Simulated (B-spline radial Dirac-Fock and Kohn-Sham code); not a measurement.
**Compton profile of Sg**

System: neutral seaborgium, configuration [Rn] 5f14 6d3 7s2 7p1 (not the ground configuration).

Calculated with a radial atomic solver, using the impulse approximation on Dirac-Fock densities. pz is in atomic units of momentum; subshell profiles are per electron, for a selection of subshells; open shells are spread over both j values by their weights.

| pz | J total | J 4p1/2 | J 4d3/2 | J 4d5/2 | J 7p3/2 |
| --- | --- | --- | --- | --- | --- |
| 0 | 13.55 | 0.0563 | 0.0470 | 0.0487 | 1.29 |
| 0.1 | 13.35 | 0.0563 | 0.0470 | 0.0487 | 1.27 |
| 0.2 | 12.75 | 0.0563 | 0.0470 | 0.0487 | 1.13 |
| 0.3 | 11.89 | 0.0563 | 0.0470 | 0.0487 | 0.822 |
| 0.4 | 11.02 | 0.0563 | 0.0470 | 0.0487 | 0.491 |
| 0.5 | 10.31 | 0.0563 | 0.0470 | 0.0487 | 0.252 |
| 0.6 | 9.798 | 0.0563 | 0.0470 | 0.0487 | 0.117 |
| 0.8 | 9.088 | 0.0563 | 0.0470 | 0.0487 | 0.0274 |
| 1 | 8.489 | 0.0563 | 0.0470 | 0.0487 | 0.0171 |
| 1.2 | 7.883 | 0.0562 | 0.0470 | 0.0487 | 0.0167 |
| 1.4 | 7.301 | 0.0562 | 0.0470 | 0.0487 | 0.0145 |
| 1.6 | 6.787 | 0.0561 | 0.0470 | 0.0487 | 0.0109 |
| 1.8 | 6.360 | 0.0560 | 0.0470 | 0.0487 | 0.00736 |
| 2 | 6.012 | 0.0559 | 0.0469 | 0.0487 | 0.00465 |
| 2.5 | 5.367 | 0.0553 | 0.0469 | 0.0486 | 0.00147 |
| 3 | 4.826 | 0.0543 | 0.0468 | 0.0484 | 0.000935 |
| 4 | 3.741 | 0.0510 | 0.0460 | 0.0475 | 0.000802 |
| 5 | 2.841 | 0.0457 | 0.0443 | 0.0455 | 0.000391 |
| 7 | 1.902 | 0.0313 | 0.0368 | 0.0368 | 0.000101 |
| 10 | 1.281 | 0.0123 | 0.0201 | 0.0189 | 6.82e-05 |
| 15 | 0.6754 | 0.00420 | 0.00416 | 0.00369 | 1.17e-05 |
| 20 | 0.3932 | 0.00379 | 0.00207 | 0.00219 | 9.59e-06 |
| 30 | 0.1633 | 0.000929 | 0.00152 | 0.00145 | 1.40e-06 |
| 40 | 0.08103 | 0.000248 | 0.000605 | 0.000516 | < 1e-6 |
| 60 | 0.02748 | 0.000197 | 7.39e-05 | 5.28e-05 | < 1e-6 |
| 100 | 0.007047 | 4.95e-05 | 2.43e-06 | 1.27e-06 | < 1e-6 |

J(0) = 13.55. The 7s1/2 subshell gives the largest part, 19 %.

Mean momentum ⟨p⟩ by subshell (a.u.): 1s1/2 152, 2s1/2 53.6, 2p1/2 68.5, 2p3/2 49.0, 3s1/2 25.6, 3p1/2 30.3, 3p3/2 24.5, 3d3/2 29.4, 3d5/2 27.9, 4s1/2 13.8, 4p1/2 15.5, 4p3/2 13.2, 4d3/2 14.9, 4d5/2 14.3, 4f5/2 16.0, 4f7/2 15.7, 5s1/2 7.27, 5p1/2 7.87, 5p3/2 6.73, 5d3/2 7.01, 5d5/2 6.71, 5f5/2 6.06, 5f7/2 5.89, 6s1/2 3.20, 6p1/2 3.28, 6p3/2 2.57, 6d3/2 1.97, 6d5/2 1.82, 7s1/2 0.907, 7p1/2 0.762, 7p3/2 0.583.
